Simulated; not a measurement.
Steps of a relaxation of `CB(O)C(=N)S` with RKS PBE-D4/def2-SVP.

```sh
$ dft run in.yaml --threads 4 --pin off --events-out ev --progress --plain --max-ram 10444MiB
```

```yaml
crystal:
  periodic: [false, false, false]
  atoms:
    - {symbol: C, position_ang: [-0.045300, -1.427500, -0.864800]}
    - {symbol: B, position_ang: [-0.271900, -0.344900, 0.313800]}
    - {symbol: O, position_ang: [-0.896400, -0.789700, 1.558400]}
    - {symbol: C, position_ang: [0.281800, 1.165900, 0.152800]}
    - {symbol: N, position_ang: [0.083500, 1.991500, 1.100000]}
    - {symbol: S, position_ang: [0.937000, 1.720900, -1.387000]}
    - {symbol: H, position_ang: [-0.452500, -2.374100, -0.564100]}
    - {symbol: H, position_ang: [1.019500, -1.457000, -1.143500]}
    - {symbol: H, position_ang: [-0.657000, -1.014800, -1.721200]}
    - {symbol: H, position_ang: [-1.833000, -0.631800, 1.484700]}
    - {symbol: H, position_ang: [-0.340900, 1.740900, 2.047700]}
    - {symbol: H, position_ang: [2.252000, 1.365300, -0.942800]}
basis:
  gaussian: {orbitals: def2-SVP}
hamiltonian: {xc: pbe, dispersion: d4}
relax: {f_tol: 0.03, max_steps: 200}
```

Positions (Å) and forces (eV/Å) along the path, 10 of 15 steps:

```xyz
12
step=1 energy=-17199.8587 eV
C    -0.045   -1.427   -0.865   -0.783    2.096    0.649
B    -0.272   -0.345    0.314    0.197   -1.769    0.487
O    -0.896   -0.790    1.558    1.842    1.030   -1.882
C     0.282    1.166    0.153   -1.986   -1.601    2.259
N     0.084    1.992    1.100    0.214    1.993    1.042
S     0.937    1.721   -1.387    2.072    0.090   -0.464
H    -0.453   -2.374   -0.564   -0.195   -1.176    0.141
H     1.020   -1.457   -1.143    0.117   -0.091   -0.317
H    -0.657   -1.015   -1.721    0.542   -0.298    0.118
H    -1.833   -0.632    1.485   -1.231    0.092    0.204
H    -0.341    1.741    2.048    0.415   -0.758   -1.517
H     2.252    1.365   -0.943   -1.204    0.392   -0.720
12
step=2 energy=-17200.2802 eV
C    -0.065   -1.440   -0.850    0.020    0.729    0.452
B    -0.231   -0.365    0.311   -1.103   -0.296    0.329
O    -0.873   -0.696    1.543    0.698    0.282   -1.120
C     0.172    1.198    0.164    0.252   -1.045    1.531
N     0.084    2.016    1.146    0.047    0.935    0.020
S     1.002    1.755   -1.335    0.593    0.247   -0.636
H    -0.398   -2.443   -0.546    0.070   -0.228    0.004
H     0.980   -1.443   -1.227   -0.047   -0.115   -0.104
H    -0.689   -1.093   -1.713    0.176   -0.022    0.134
H    -1.830   -0.564    1.462   -0.195   -0.077    0.187
H    -0.350    1.660    2.033    0.058   -0.511   -0.746
H     2.275    1.360   -0.952   -0.567    0.101   -0.050
12
step=4 energy=-17200.5471 eV
C    -0.047   -1.358   -0.804   -0.101   -0.272   -0.135
B    -0.284   -0.336    0.351    0.127   -0.045   -0.178
O    -0.940   -0.646    1.528    0.047    0.494    0.027
C     0.248    1.179    0.232    0.283   -0.377   -0.331
N     0.112    2.048    1.151   -0.202    0.342    0.575
S     0.990    1.747   -1.356   -0.039    0.118    0.012
H    -0.346   -2.399   -0.564    0.009    0.039   -0.015
H     1.007   -1.346   -1.157   -0.019    0.037    0.056
H    -0.616   -1.017   -1.699   -0.007   -0.008    0.006
H    -1.907   -0.684    1.506   -0.095   -0.345    0.015
H    -0.353    1.550    1.945   -0.001    0.139    0.006
H     2.213    1.208   -1.099   -0.001   -0.122   -0.038
12
step=6 energy=-17200.7778 eV
C    -0.049   -1.300   -0.774   -0.190   -0.190   -0.334
B    -0.292   -0.262    0.365    0.253   -0.111   -0.065
O    -1.008   -0.478    1.516   -2.754   -0.998   -0.132
C     0.311    1.227    0.284    0.264   -0.062   -0.667
N     0.122    2.112    1.183   -0.289   -0.161    0.593
S     1.030    1.806   -1.321    0.621   -0.539    0.457
H    -0.353   -2.342   -0.550   -0.029    0.013    0.017
H     1.021   -1.295   -1.075   -0.005   -0.015    0.083
H    -0.571   -0.965   -1.700   -0.018   -0.041    0.040
H    -1.882   -1.058    1.446    2.805    1.183    0.106
H    -0.374    1.565    1.932    0.031    0.531    0.052
H     2.121    0.934   -1.272   -0.691    0.390   -0.149
12
step=7 energy=-17201.1264 eV
C    -0.051   -1.297   -0.798   -0.003    0.011    0.091
B    -0.289   -0.234    0.340    0.078   -0.094   -0.148
O    -1.076   -0.389    1.438   -1.008   -0.559    0.316
C     0.328    1.246    0.330    0.299   -0.071   -0.623
N     0.104    2.130    1.227   -0.100   -0.041    0.292
S     1.103    1.823   -1.220    0.351   -0.073    0.143
H    -0.343   -2.339   -0.551   -0.073    0.064    0.002
H     1.025   -1.298   -1.067    0.077   -0.065   -0.019
H    -0.565   -0.987   -1.733   -0.053   -0.004    0.044
H    -1.732   -1.132    1.467    0.860    0.385   -0.153
H    -0.438    1.626    1.963   -0.021    0.284    0.023
H     2.011    0.794   -1.363   -0.409    0.162    0.032
12
step=9 energy=-17201.2805 eV
C    -0.026   -1.266   -0.776   -0.006   -0.257   -0.090
B    -0.284   -0.186    0.336   -0.024    0.079   -0.016
O    -1.112   -0.400    1.401   -0.215   -0.450    0.073
C     0.308    1.306    0.329    0.184   -0.007    0.040
N     0.066    2.178    1.247    0.092   -0.092   -0.140
S     1.291    1.873   -1.087    0.280   -0.915   -0.148
H    -0.457   -2.268   -0.548    0.064    0.124   -0.028
H     1.057   -1.406   -0.994   -0.065    0.010    0.051
H    -0.479   -0.917   -1.730    0.020    0.013    0.005
H    -1.512   -1.300    1.410    0.231    0.434   -0.016
H    -0.520    1.722    1.974   -0.052    0.067   -0.119
H     1.746    0.608   -1.527   -0.509    0.994    0.387
12
step=10 energy=-17201.3208 eV
C     0.000   -1.246   -0.795   -0.092    0.008    0.025
B    -0.291   -0.190    0.343    0.296    0.255   -0.168
O    -1.098   -0.400    1.417   -0.159   -0.274    0.080
C     0.315    1.302    0.336   -0.125   -0.341    0.025
N     0.071    2.183    1.239    0.023    0.172    0.070
S     1.304    1.801   -1.071    0.200   -0.048   -0.101
H    -0.457   -2.238   -0.618   -0.024   -0.116   -0.013
H     1.094   -1.398   -0.952   -0.150    0.006    0.052
H    -0.401   -0.851   -1.758    0.066   -0.065    0.085
H    -1.487   -1.295    1.440    0.034    0.077    0.006
H    -0.538    1.749    1.958    0.001    0.025   -0.072
H     1.564    0.528   -1.506   -0.069    0.303    0.010
12
step=11 energy=-17201.3324 eV
C    -0.033   -1.276   -0.788    0.051    0.122   -0.020
B    -0.288   -0.198    0.333   -0.032   -0.056    0.051
O    -1.083   -0.435    1.415   -0.054    0.020    0.141
C     0.319    1.287    0.336    0.177    0.166   -0.168
N     0.083    2.199    1.210   -0.305   -0.034    0.432
S     1.383    1.852   -0.983    0.164   -0.268   -0.305
H    -0.493   -2.266   -0.599   -0.024   -0.033    0.026
H     1.057   -1.426   -0.935    0.024   -0.052   -0.036
H    -0.426   -0.893   -1.754    0.021   -0.018   -0.053
H    -1.457   -1.335    1.432    0.015    0.036   -0.032
H    -0.557    1.804    1.924   -0.041    0.016    0.028
H     1.572    0.630   -1.558    0.004    0.101   -0.065
12
step=12 energy=-17201.3500 eV
C    -0.014   -1.273   -0.777    0.037    0.008   -0.011
B    -0.272   -0.194    0.343   -0.034    0.044   -0.038
O    -1.089   -0.416    1.415   -0.016   -0.052    0.044
C     0.337    1.294    0.348   -0.019    0.064   -0.060
N     0.081    2.181    1.246   -0.092   -0.041   -0.034
S     1.391    1.846   -1.003    0.037   -0.128    0.020
H    -0.506   -2.251   -0.597   -0.003    0.011   -0.006
H     1.075   -1.462   -0.907   -0.029    0.002    0.010
H    -0.374   -0.882   -1.755    0.011   -0.028    0.015
H    -1.480   -1.309    1.423    0.033    0.050   -0.014
H    -0.581    1.770    1.931    0.105   -0.024    0.008
H     1.509    0.640   -1.632   -0.031    0.095    0.065
12
step=15 energy=-17201.3560 eV
C    -0.012   -1.271   -0.777    0.006    0.000   -0.004
B    -0.282   -0.184    0.334    0.000   -0.008   -0.010
O    -1.085   -0.412    1.416    0.006    0.008    0.000
C     0.329    1.302    0.338   -0.016    0.001    0.015
N     0.072    2.181    1.243    0.003    0.002    0.003
S     1.439    1.829   -0.971    0.004   -0.002   -0.007
H    -0.520   -2.242   -0.603   -0.006    0.001    0.002
H     1.077   -1.473   -0.867   -0.003    0.000    0.001
H    -0.336   -0.893   -1.771    0.003   -0.004    0.004
H    -1.465   -1.308    1.425   -0.001   -0.004   -0.002
H    -0.572    1.755    1.934    0.004    0.001   -0.005
H     1.431    0.661   -1.668    0.000    0.003    0.002
```

Hardware: 4 threads of an AMD EPYC 7R43 on a shared host. Wall time 20 s, peak host memory 0.2 GiB.
